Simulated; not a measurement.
Ionisation ladder of barium, from Ba I to Ba XXII. Each ion is in the ground configuration listed by NIST, and IE = E(next ion) - E(this ion). All-electron calculation, scalar-relativistic Kohn-Sham, PBE, spin-unpolarised, spherical densities, point nucleus. Program: a radial shooting solver on a logarithmic mesh with Libxc functionals.

[
 {"species": "Ba I", "configuration": "[Xe] 6s2", "E (hartree)": "-8135.5648", "IE, Delta-SCF (eV)": "5.362", "-e(HOMO) (eV)": "3.230", "HOMO": "6s", "<r> HOMO (bohr)": "4.79", "IE, NIST (eV)": "5.212", "kind": "exp.", "error (eV)": "+0.151"},
 {"species": "Ba II", "configuration": "[Xe] 6s1", "E (hartree)": "-8135.3677", "IE, Delta-SCF (eV)": "9.981", "-e(HOMO) (eV)": "7.584", "HOMO": "6s", "<r> HOMO (bohr)": "4.33", "IE, NIST (eV)": "10.004", "kind": "exp.", "error (eV)": "-0.023"},
 {"species": "Ba III", "configuration": "[Xe]", "E (hartree)": "-8135.0009", "IE, Delta-SCF (eV)": "36.464", "-e(HOMO) (eV)": "30.907", "HOMO": "5p", "<r> HOMO (bohr)": "1.89", "IE, NIST (eV)": "35.844", "kind": "exp.", "error (eV)": "+0.620"},
 {"species": "Ba IV", "configuration": "[Kr] 4d10 5s2 5p5", "E (hartree)": "-8133.6609", "IE, Delta-SCF (eV)": "47.999", "-e(HOMO) (eV)": "42.149", "HOMO": "5p", "<r> HOMO (bohr)": "1.83", "IE, NIST (eV)": "47.0", "kind": "semi-emp.", "error (eV)": "+0.999"},
 {"species": "Ba V", "configuration": "[Kr] 4d10 5s2 5p4", "E (hartree)": "-8131.8970", "IE, Delta-SCF (eV)": "60.073", "-e(HOMO) (eV)": "53.969", "HOMO": "5p", "<r> HOMO (bohr)": "1.78", "IE, NIST (eV)": "58", "kind": "theory", "error (eV)": "+2.073"},
 {"species": "Ba VI", "configuration": "[Kr] 4d10 5s2 5p3", "E (hartree)": "-8129.6893", "IE, Delta-SCF (eV)": "72.618", "-e(HOMO) (eV)": "66.294", "HOMO": "5p", "<r> HOMO (bohr)": "1.73", "IE, NIST (eV)": "71", "kind": "theory", "error (eV)": "+1.618"},
 {"species": "Ba VII", "configuration": "[Kr] 4d10 5s2 5p2", "E (hartree)": "-8127.0206", "IE, Delta-SCF (eV)": "85.573", "-e(HOMO) (eV)": "79.057", "HOMO": "5p", "<r> HOMO (bohr)": "1.68", "IE, NIST (eV)": "86", "kind": "theory", "error (eV)": "-0.427"},
 {"species": "Ba VIII", "configuration": "[Kr] 4d10 5s2 5p1", "E (hartree)": "-8123.8759", "IE, Delta-SCF (eV)": "98.892", "-e(HOMO) (eV)": "92.203", "HOMO": "5p", "<r> HOMO (bohr)": "1.64", "IE, NIST (eV)": "101", "kind": "theory", "error (eV)": "-2.108"},
 {"species": "Ba IX", "configuration": "[Kr] 4d10 5s2", "E (hartree)": "-8120.2417", "IE, Delta-SCF (eV)": "132.08", "-e(HOMO) (eV)": "124.54", "HOMO": "5s", "<r> HOMO (bohr)": "1.47", "IE, NIST (eV)": "131", "kind": "semi-emp.", "error (eV)": "+1.6"},
 {"species": "Ba X", "configuration": "[Kr] 4d10 5s1", "E (hartree)": "-8115.3880", "IE, Delta-SCF (eV)": "147.48", "-e(HOMO) (eV)": "139.75", "HOMO": "5s", "<r> HOMO (bohr)": "1.44", "IE, NIST (eV)": "146.5", "kind": "semi-emp.", "error (eV)": "+1.0"},
 {"species": "Ba XI", "configuration": "[Kr] 4d10", "E (hartree)": "-8109.9681", "IE, Delta-SCF (eV)": "243.25", "-e(HOMO) (eV)": "229.63", "HOMO": "4d", "<r> HOMO (bohr)": "0.777", "IE, NIST (eV)": "241", "kind": "theory", "error (eV)": "+2.3"},
 {"species": "Ba XII", "configuration": "[Kr] 4d9", "E (hartree)": "-8101.0288", "IE, Delta-SCF (eV)": "271.15", "-e(HOMO) (eV)": "257.15", "HOMO": "4d", "<r> HOMO (bohr)": "0.763", "IE, NIST (eV)": "267", "kind": "theory", "error (eV)": "+4.0"},
 {"species": "Ba XIII", "configuration": "[Kr] 4d8", "E (hartree)": "-8091.0643", "IE, Delta-SCF (eV)": "299.79", "-e(HOMO) (eV)": "285.44", "HOMO": "4d", "<r> HOMO (bohr)": "0.750", "IE, NIST (eV)": "296", "kind": "theory", "error (eV)": "+3.8"},
 {"species": "Ba XIV", "configuration": "[Kr] 4d7", "E (hartree)": "-8080.0471", "IE, Delta-SCF (eV)": "329.17", "-e(HOMO) (eV)": "314.46", "HOMO": "4d", "<r> HOMO (bohr)": "0.738", "IE, NIST (eV)": "325", "kind": "theory", "error (eV)": "+4.2"},
 {"species": "Ba XV", "configuration": "[Kr] 4d6", "E (hartree)": "-8067.9503", "IE, Delta-SCF (eV)": "359.25", "-e(HOMO) (eV)": "344.20", "HOMO": "4d", "<r> HOMO (bohr)": "0.727", "IE, NIST (eV)": "354", "kind": "theory", "error (eV)": "+5.3"},
 {"species": "Ba XVI", "configuration": "[Kr] 4d5", "E (hartree)": "-8054.7481", "IE, Delta-SCF (eV)": "390.02", "-e(HOMO) (eV)": "374.63", "HOMO": "4d", "<r> HOMO (bohr)": "0.715", "IE, NIST (eV)": "390", "kind": "theory", "error (eV)": "0.0"},
 {"species": "Ba XVII", "configuration": "[Kr] 4d4", "E (hartree)": "-8040.4152", "IE, Delta-SCF (eV)": "421.45", "-e(HOMO) (eV)": "405.75", "HOMO": "4d", "<r> HOMO (bohr)": "0.705", "IE, NIST (eV)": "422", "kind": "theory", "error (eV)": "-0.5"},
 {"species": "Ba XVIII", "configuration": "[Kr] 4d3", "E (hartree)": "-8024.9272", "IE, Delta-SCF (eV)": "453.54", "-e(HOMO) (eV)": "437.52", "HOMO": "4d", "<r> HOMO (bohr)": "0.695", "IE, NIST (eV)": "455", "kind": "theory", "error (eV)": "-1.5"},
 {"species": "Ba XIX", "configuration": "[Kr] 4d2", "E (hartree)": "-8008.2601", "IE, Delta-SCF (eV)": "486.25", "-e(HOMO) (eV)": "469.93", "HOMO": "4d", "<r> HOMO (bohr)": "0.685", "IE, NIST (eV)": "488", "kind": "theory", "error (eV)": "-1.7"},
 {"species": "Ba XX", "configuration": "[Kr] 4d1", "E (hartree)": "-7990.3907", "IE, Delta-SCF (eV)": "519.58", "-e(HOMO) (eV)": "502.96", "HOMO": "4d", "<r> HOMO (bohr)": "0.675", "IE, NIST (eV)": "520", "kind": "theory", "error (eV)": "-0.4"},
 {"species": "Ba XXI", "configuration": "[Kr]", "E (hartree)": "-7971.2965", "IE, Delta-SCF (eV)": "653.72", "-e(HOMO) (eV)": "636.43", "HOMO": "4p", "<r> HOMO (bohr)": "0.645", "IE, NIST (eV)": "646", "kind": "theory", "error (eV)": "+7.7"},
 {"species": "Ba XXII", "configuration": "[Ar] 3d10 4s2 4p5", "E (hartree)": "-7947.2729", "IE, Delta-SCF (eV)": "689.04", "-e(HOMO) (eV)": "671.57", "HOMO": "4p", "<r> HOMO (bohr)": "0.639", "IE, NIST (eV)": "679", "kind": "theory", "error (eV)": "+10.0"}
]

Reference values: NIST Atomic Spectra Database (exp. = measured, semi-emp. = semi-empirical, theory = theoretical value adopted there). Errors are taken from the NIST values before rounding. The ionisation energy per charge of the ion left behind rises most, in proportion, at Ba III ([Xe]), from 4.991 to 12.155 eV. Against the entries that are not theoretical the mean signed error is +1.4 % and the largest +2.9 %. Spin polarisation and multiplet splitting are left out, so open shells lie too high by an amount that depends on their filling. Spin-orbit splitting is averaged out at the scalar-relativistic level.

Beside tabulated values, note that spin-unpolarised runs miss the spin-polarisation part of the exchange energy of open shells.

Run times: 23 timed runs behind this took 0.13 to 0.18 s of wall time each (median 0.15 s), on one thread (processor not recorded).
